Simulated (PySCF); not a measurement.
Species: C6H4INO2.
SMILES: `O=[N+]([O-])C1=CC=CC(I)=C1`

Level of theory: PBE0-D3(BJ)/def2-SVP geometry optimisation, gas phase, def2 core potentials past Kr in PySCF 2.14.0.

Masses are those of the commonest isotopes; rigid-rotor values at the optimised geometry. 

Q: Give the principal moments of inertia and the rotational constants in MHz.

A: Ia = 247.25, Ib = 1372.95, Ic = 1620.10 u·Å²; 505379 MHz·u·Å²/I gives A = 2044, B = 368.1, C = 311.9 MHz.

Q: Classify the top.

A: A near-prolate asymmetric top. Ray's parameter κ = (2B − A − C)/(A − C) = -0.935; −1 is the prolate and +1 the oblate limit.

Q: What does the inertial defect say?

A: Not planar: Δ = Ic − Ia − Ib = -0.10 u·Å². For a rigid frame Δ = −2 Σ m c², so Σ m c² = 0.05 u·Å² lies off the ab plane: 0.00 from hydrogen and 0.05 from heavier atoms. The atom farthest from that plane is 0.04 Å away.

Q: Give the other two planar moments, Paa and Pbb, and the rms extents of the mass along the axes.

A: Paa = Σ m a² = (Ib + Ic − Ia)/2 = 1372.90 and Pbb = Σ m b² = (Ia + Ic − Ib)/2 = 247.20 u·Å². With the mass M = 248.93 u, the rms extents √(P/M) along a, b and c are 2.35, 1.00, 0.01 Å.

Q: Give the coordinates in the principal-axis frame, origin at the centre of mass.

A: The sense of each axis is arbitrary; atoms in the order of the calculation.
| atom | mass (u) | a (Å) | b (Å) | c (Å) |
| --- | --- | --- | --- | --- |
| O1 | 15.995 | 4.506 | -0.314 | -0.040 |
| N2 | 14.003 | 3.397 | -0.795 | -0.002 |
| O3 | 15.995 | 3.146 | -1.977 | 0.036 |
| C4 | 12.000 | 2.259 | 0.139 | 0.001 |
| C5 | 12.000 | 2.511 | 1.506 | 0.007 |
| C6 | 12.000 | 1.424 | 2.375 | 0.012 |
| C7 | 12.000 | 0.120 | 1.881 | 0.010 |
| C8 | 12.000 | -0.098 | 0.501 | 0.004 |
| I9 | 126.904 | -2.061 | -0.243 | -0.003 |
| C10 | 12.000 | 0.972 | -0.389 | 0.001 |
| H11 | 1.008 | 3.542 | 1.859 | 0.006 |
| H12 | 1.008 | 1.590 | 3.454 | 0.018 |
| H13 | 1.008 | -0.727 | 2.569 | 0.014 |
| H14 | 1.008 | 0.841 | -1.471 | -0.002 |

Q: Where do the levels up to J = 3 lie, in cm⁻¹?

A: Above 0(0,0):
J = 1: 1(0,1) 0.0227, 1(1,1) 0.0786, 1(1,0) 0.0805
J = 2: 2(0,2) 0.0680, 2(1,2) 0.1221, 2(1,1) 0.1277, 2(2,1) 0.2954, 2(2,0) 0.2955
J = 3: 3(0,3) 0.1359, 3(1,3) 0.1873, 3(1,2) 0.1985, 3(2,2) 0.3635, 3(2,1) 0.3637, 3(3,1) 0.6477, 3(3,0) 0.6477
Those of J = 1 are B + C, A + C and A + B.

Q: Which types of transition are allowed, and where do some lines up to J = 4 fall?

A: The dipole components are |μa| = 2.24 D, |μb| = 3.09 D, |μc| = 0.01 D. Intensities carry the squares of the components, which stand as 0.53 : 1.00 : 0.00 (a : b : c). Some of the stronger lines:

```tsv
type	branch	J(Ka,Kc)	MHz	lower level (cm⁻¹)
a	R	2(0,2) ← 1(0,1)	1359	0.023
a	R	2(1,1) ← 1(1,0)	1416	0.080
b	Q	4(1,3) ← 4(0,4)	2002	0.226
a	R	3(0,3) ← 2(0,2)	2035	0.068
b	R	1(1,1) ← 0(0,0)	2356	0.000
a	R	4(3,1) ← 3(3,0)	2723	0.648
a	R	4(2,2) ← 3(2,1)	2733	0.364
b	Q	2(2,1) ← 2(1,2)	5196	0.122
b	R	3(2,2) ← 2(1,1)	7068	0.128
b	Q	3(3,0) ← 3(2,1)	8514	0.364
b	R	4(4,0) ← 3(3,1)	14648	0.648
```

No frequency check. Zero-point vibration and centrifugal distortion are left out. Quadrupole hyperfine structure (14N, 127I) is left out.

Time: 2.5 min of wall time; peak memory 0.73 GiB. Hardware: one thread, Arm Neoverse V2 (aarch64), shared host with 96 logical CPUs at a one-minute load of 48. These figures are those of the optimisation.

Shape of the structure used: `[O:1]=[N+:2]([O-:3])[c:4]1[cH:5][cH:6][cH:7][c:8]([I:9])[cH:10]1`: O1–N2–C4–C5 -2°.
